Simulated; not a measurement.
C₂H₈FNSi₂, SMILES F[C@H]1C[SiH2][Si@@H]1N.

The structure is a stationary point at r2SCAN-D4/def2-SVP. The structure was generated by enumeration; whether it is a known compound was not checked. Other conformers were not sampled.

Two levels are set side by side: PBE/def2-SVPD and ωB97X-V/def2-SVPD. Energy differences of separate SCF runs at the same geometry; the states with an electron removed or added have multiplicity 2 and 2. Differences are taken from unrounded values.

| quantity | PBE |
|---|---|
| vertical ionisation energy (eV) | 8.41 |
| vertical singlet–triplet gap (eV) | 4.48 |

### Question
These are the PBE values. What does ωB97X-V give? (The exact figures need the calculation; the answer reports its results.)

### Answer

| quantity | ωB97X-V | PBE minus ωB97X-V |
|---|---|---|
| vertical ionisation energy (eV) | 9.03 | -0.62 |
| vertical singlet–triplet gap (eV) | 5.39 | -0.91 |
